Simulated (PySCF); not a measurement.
## A series of related compounds

GIAO PBE0/pcSseg-1 with x2c-TZVPall-2c (s decontracted) on the heavy atoms, X2C, PBE0-D3(BJ)/def2-SVP geometries, gas phase, PySCF. M is the heaviest atom of each compound, L the lightest kind of atom bonded to it; the spin change is spin–orbit less spin-free X2C; one conformer each, equivalent atoms averaged; a dash stands where the basis or a missing run makes a value unusable.

Known, with spin–orbit coupling:
```csv
compound,M,"σ(M), ppm","δ(M), ppm (reference)",L,"σ(L), ppm","spin change at L, ppm","size of Vzz(M), au"
(Me)2Zr(OSiH2)2O,Zr,753,1720 (ZrCp2Cl2),C,142.8,-8.8,1.11
```

Question: Fill in the table for: (OH)2Zr(OSiH2)2O.

Answer: 
```json
{"compound": "(OH)2Zr(OSiH2)2O", "M": "Zr", "σ(M), ppm": "2219", "δ(M), ppm (reference)": "250 (ZrCp2Cl2)", "L": "O", "σ(L), ppm": "140.9", "spin change at L, ppm": "-8.2", "size of Vzz(M), au": "1.09"}
```

Timing: 4 timed runs behind this (inputs of 14 to 18 atoms) took 2 to 14 min of wall time each, on one thread of AMD EPYC 7571 or Arm Neoverse V1. The hosts were shared with other jobs.
